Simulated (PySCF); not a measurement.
## Dipole response of Bk⁹⁵⁺ (berkelium, charge +95)

1s2, closed-shell 1S. All numbers are calculated (PySCF 2.14, scalar relativity by spin-free X2C-1e, in an uncontracted even-tempered set (16 s from 370 bohr⁻², ratio 2.2; 7 p from 560 bohr⁻², ratio 2.4; 4 d from 1700 bohr⁻², ratio 2.4; 3 f from 2500 bohr⁻², ratio 2.4; 3 g from 3800 bohr⁻², ratio 2.4)). Coupled (time-dependent) response in atomic units; α is the mean over directions.

```tsv
method	mean α (bohr³)	C₆ (like pair)	S(−4)
UHF	5.389e-08	1.021e-11	2.607e-15
PBE0	5.399e-08	1.024e-11	2.620e-15
```

S(−4) is the Cauchy moment in α(ω) = α(0) + S(−4) ω² + …

α(iu) at UHF:

```
u (hartree)  α(iu) (bohr³)
          0      5.389e-08
        500      5.324e-08
       1000      5.141e-08
       2000      4.525e-08
       3000      3.786e-08
       4000      3.095e-08
       5000      2.517e-08
       7500      1.546e-08
      10000      1.013e-08
      15000      5.155e-09
      25000      2.022e-09
```

For an ion, C₆ is the dispersion term alone; charge-induced terms of lower order in 1/R come first.
